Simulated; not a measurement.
The numbers below are computed, except where a source is named.
Kinetic energies: the exact non-interacting value of the Kohn-Sham orbitals and orbital-free approximations, as 100 (|E| - |E exact|)/|E exact|, negative where the magnitude is too small. Species: Mo+ [Kr] 4d5; B2+ [He] 2s1; Sr2+ [Kr]; Rh4+ [Kr] 4d5. Level of theory: non-relativistic Kohn-Sham, LDA (Slater exchange, Perdew-Wang correlation), spin-polarised, spherical densities, point nucleus (a radial shooting solver on a logarithmic mesh with Libxc functionals). Every spin shell is full or empty, so the densities are truly spherical. Functionals are evaluated on that one density, not self-consistently.

\begin{tabular}{lrrrr}
functional & Mo+ & B2+ & Sr2+ & Rh4+ \\ \hline
exact (hartree) & 3970.15 & 23.0089 & 3126.39 & 4676.62 \\
Thomas-Fermi & -5.58 & -9.99 & -5.76 & -5.46 \\
von Weizsacker & -56.01 & -5.04 & -54.52 & -56.94 \\
TF + vW & +38.41 & +84.96 & +39.71 & +37.60 \\
TF + vW/9 & -0.69 & +0.56 & -0.71 & -0.67 \\
TF + vW/5 & +3.22 & +9.00 & +3.33 & +3.15 \\
LC94 & +0.07 & +0.36 & +0.05 & +0.08 \\
APBEK & +0.13 & +0.32 & +0.12 & +0.14 \\
revAPBEK & +0.33 & +1.15 & +0.33 & +0.32 \\
Thakkar & -0.51 & +0.59 & -0.49 & -0.53 \\
Pearson & -0.98 & -3.96 & -1.03 & -0.95 \\
LKT & +20.50 & +56.13 & +21.30 & +20.01 \\
PG1 & +16.15 & +48.76 & +16.81 & +15.75 \\
DePristo-Kress & -0.07 & -0.13 & -0.07 & -0.07 \\
Ernzerhof & -0.38 & +3.34 & -0.38 & -0.37 \\
\end{tabular}

Cost: 4 timed runs behind this took 0.09 to 0.21 s of wall time each, on one thread (processor not recorded).
